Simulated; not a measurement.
Reactions of C3H7FO (`COCCF`).

Calculated with an electronic-structure code (gas phase, PBE0-D4/def2-TZVP geometries, no zero-point term in ΔE). CCSD(T)/CBS adds triple-zeta CCSD(T) − MP2 to the extrapolated MP2 energy (def2 sets, frozen cores). This one scheme is used for every species, atoms too. DFT in def2-TZVPP. Open shells (•) are unrestricted, without spin–orbit coupling. Spin–orbit coupling would lower the free atoms: a little for F. One conformer a species, not always the lowest.

| reaction | HF/CBS(def2) (kJ/mol) | ωB97X-V (kJ/mol) | CCSD(T)/CBS(def2) (kJ/mol) |
| --- | --- | --- | --- |
| `COCCF` → `[CH2]F`• + `[CH2]OC`• | 271 | 386 | 391 |
| `COCCF` → `[CH2]COC`• + F• | 299 | 488 | 488 |
| `COCCF` → `COC(C)F` | -56 | -57 | -57 |
| `COCCF` → `COC` + `[CH]F` | 333 | 384 | 378 |
| `COCCF` → `[CH3]`• + `[O]CCF`• | 216 | 374 | 383 |
| `COCCF` → `CC(O)CF` | -55 | -60 | -67 |
| `COCCF` + CH₃SH → `COCSC` + `CF` | 15 | 5 | 2 |
| `COCCF` + `C[SiH2]N` → `C[SiH2]NCF` + `COC` | 9 | 6 | 9 |
| `COCCF` + H–F → `FCCF` + CH₃OH | -4 | 9 | 17 |
| `COCCF` + HCl → `FCCCl` + CH₃OH | -10 | -6 | -12 |

Largest T1 diagnostic: 0.018, for `[CH]F`.

Wall-clock times of runs on species here: PBE0-D4/def2-TZVP vibrational analysis (18 runs), 1.2 s to 6.3 min each. They ran on 2 to 4 threads of various Arm Neoverse and Intel Xeon processors (where recorded). Some shared hosts; development build.
